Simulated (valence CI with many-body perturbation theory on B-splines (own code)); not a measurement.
**Level structure of No62+**

Calculated by valence CI with perturbative core correlation (CI+MBPT): four valence electrons over a frozen Dirac-Fock core [Kr], radial functions for each j: 9 s, 9 p, 10 d, 8 f, 5 g, 3 h, 1 i, with the one-electron correlation potential Σ1, the two-electron term Σ2, the three-electron term Σ3, Breit, model QED; selected CI, second order for the rest (own B-spline code, finite nucleus).

The last digits are not significant, and no measured levels were compared; by estimate large intervals hold to a few tenths of a per cent, small ones and those within an open d or f shell to about a per cent. The list stops below the first excitations out of the core. Only levels of the ground parity were solved; by the run's estimate the other parity begins above the list, which can be wrong where configurations are misplaced.

Levels 1 to 17 of 17, with energies above the lowest level, (4d3/2^4) J=0. "Leading %" is the weight of the configuration and term that name the level; weights of strongly mixed levels are sums over their largest components and can fall short. In the jj column 3d3/2^4 stands for four electrons in 3d with j = 3/2.

```tsv
No.	Configuration	Term	J	E (cm⁻¹)	Leading %	Second component	Leading jj	g
1	4d4	3P	0	0	62	22 % 4d4 5D	4d3/2^4 (100 %)	
2	4d4	5D	1	751560	52	48 % 4d4 3P	4d3/2^3 4d5/2 (100 %)	1.492
3	4d4	1G	4	813990	27	27 % 4d4 3F	4d3/2^3 4d5/2 (100 %)	1.047
4	4d4	5D	2	832860	22	22 % 4d4 1D	4d3/2^3 4d5/2 (99 %)	1.166
5	4d4	3F	3	846750	32	20 % 4d4 3G	4d3/2^3 4d5/2 (99 %)	1.086
6	4d4	5D	2	1543300	62	15 % 4d4 3P	4d3/2^2 4d5/2^2 (99 %)	1.351
7	4d4	5D	0	1547200	68	25 % 4d4 1S	4d3/2^2 4d5/2^2 (100 %)	
8	4d4	3H	4	1564800	41	31 % 4d4 5D	4d3/2^2 4d5/2^2 (100 %)	1.129
9	4d4	5D	3	1572300	47	26 % 4d4 3G	4d3/2^2 4d5/2^2 (99 %)	1.195
10	4d4	3H	5	1591600	65	35 % 4d4 3G	4d3/2^2 4d5/2^2 (100 %)	1.081
11	4d4	1I	6	1609200	57	43 % 4d4 3H	4d3/2^2 4d5/2^2 (100 %)	1.061
12	4d4	3D	1	1618300	47	37 % 4d4 3P	4d3/2^2 4d5/2^2 (99 %)	1.018
13	4d4	3F	3	1628400	45	25 % 4d4 3G	4d3/2^2 4d5/2^2 (100 %)	1.034
14	4d4	3G	4	1637300	50	42 % 4d4 1G	4d3/2^2 4d5/2^2 (100 %)	1.031
15	4d4	3F	2	1644700	35	29 % 4d4 3P	4d3/2^2 4d5/2^2 (99 %)	1.061
16	4d4	3F	2	1706500	56	27 % 4d4 3P	4d3/2^2 4d5/2^2 (99 %)	0.952
17	4d4	3F	4	1731100	64	32 % 4d4 1G	4d3/2^2 4d5/2^2 (99 %)	1.165
```

The ionisation energy to 4d3 2D_3/2 of the next ion comes out as 4235.7 eV (NIST: 4234 ± 15 eV (theoretical)). All 17 levels together are meant to be complete up to 1752700 cm⁻¹.

Timing: the run behind this took 94 s (wall time) on one thread of Intel Xeon 6975P-C (Granite Rapids). The host was shared, so the time is rough.
